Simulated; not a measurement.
C$_{2}$H$_{3}$O, doublet, geometry from GFN2-xTB.

The program was given this input:
Input:
```yaml
crystal:
  periodic: [false, false, false]
  atoms:
    - {symbol: C, position_ang: [-1.15352607, 0.22703967, 0.00118414]}
    - {symbol: C, position_ang: [0.25306895, 0.32812931, -0.01895806]}
    - {symbol: O, position_ang: [1.01761989, -0.63034413, 0.02023200]}
    - {symbol: H, position_ang: [-1.61606621, -0.74411792, 0.05421038]}
    - {symbol: H, position_ang: [-1.77848140, 1.10068084, -0.03531154]}
    - {symbol: H, position_ang: [0.65633126, 1.35517621, -0.07411131]}
basis:
  gaussian:
    orbitals: def2-SVP
hamiltonian:
  xc: b3lyp5
magnetization: {spin_polarized: true, initial_magnetization: 1}
```

Question: What does this run give for the <S^2>, number of basis functions, total energy?

Answer: 
The <S^2> is 0.769 and the number of basis functions is 57. The total energy is -152.9724 Eh.
